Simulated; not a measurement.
Consider the homolysis of the B–C bond: `CB(S)S` → `S[B]S`• + `[CH3]`•.

Isolated molecules relaxed with PBE0-D4/def2-TZVP; ΔE leaves out vibrations. CCSD(T)/CBS is frozen-core, at the limit of the def2 triple- and quadruple-zeta sets. Open shells (•) are unrestricted, without spin–orbit coupling. Each species was taken in one conformer, which may not be the lowest.

```tsv
level	ΔE (kJ/mol)
CCSD/def2-TZVPP	432.8
HF/CBS(def2)	329.4
```

Problem. What does CCSD(T)/CBS give? (Best estimate.)

Solution. The calculation gave: +449.3 kJ/mol. The listed levels differ from it by -16.5, -119.9 kJ/mol.

Largest T1 diagnostic among the species: 0.017.

The D4 term adds +12.2 kJ/mol with B3LYP and +6.5 kJ/mol with PBE0; it sums over pairs of atoms, weighted by their polarisabilities, and B3LYP, whose exchange is more repulsive, gets the larger term. In def2-TZVPP, CCSD(T) changes the Hartree–Fock value by +112.0 kJ/mol (the triples alone add +9.1 kJ/mol) and MP2 changes it by +128.9 kJ/mol; breaking electron pairs costs correlation energy, which Hartree–Fock lacks.

B3LYP here is the variant with VWN-RPA as its local correlation; programs differ in this.

CCSD(T)/CBS has its own doubt, a few kJ/mol and more with outer-core shells, so smaller differences from it don't rank the levels.

Wall-clock times of runs on species here (4 to 9 atoms): PBE0-D4/def2-TZVPP single point (3 runs), 0.35 to 4.1 s each; PBE0-D4/def2-TZVP vibrational analysis (2 runs), 3.1 to 23 s each. They ran on 2 threads of AMD EPYC 7R13 (where recorded). Some hosts were shared, so the times are rough. The program was a development build.
